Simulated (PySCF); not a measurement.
C4H7BO, SMILES B(C#C)(CC)O. Heavy atoms are numbered as in [CH:1]#[C:2][B:3]([OH:4])[CH2:5][CH3:6]. Hydrogens are named by the atom that carries them.

Geometry optimised at B3LYP-D3(BJ)/def2-SVP. The structure was generated by enumeration, and PubChem lists no compound with its InChIKey, so it may never have been made. The values are those of a single conformer.

All values below come from PBE0/def2-TZVP (PySCF).

ESP charges are fitted to the potential on shells at 1.4 to 2.0 van der Waals radii. Atomic charges (e), one atom of each kind:

| atom | ESP fit | IAO | meta-Löwdin |
|---|---|---|---|
| C1 (CH) | -0.33 | -0.20 | -0.17 |
| C2 | -0.25 | -0.17 | -0.14 |
| B3 | 0.54 | 0.39 | 0.32 |
| O4 (OH) | -0.70 | -0.52 | -0.48 |
| C5 (CH2) | 0.07 | -0.42 | -0.32 |
| C6 (CH3) | -0.40 | -0.41 | -0.33 |
| H on C1 | 0.30 | 0.21 | 0.18 |
| H on O4 | 0.45 | 0.38 | 0.36 |
| H on C5 | 0.01 | 0.16 | 0.13 |
| H on C6 | 0.10 | 0.14 | 0.11 |

Computed Mayer and Wiberg (Löwdin basis) orders of the bonds:
```tsv
bond	Mayer	Wiberg
C1–C2	2.79	2.89
C2–B3	1.06	1.18
B3–O4	1.39	1.99
B3–C5	1.05	1.21
C5–C6	0.99	1.26
```
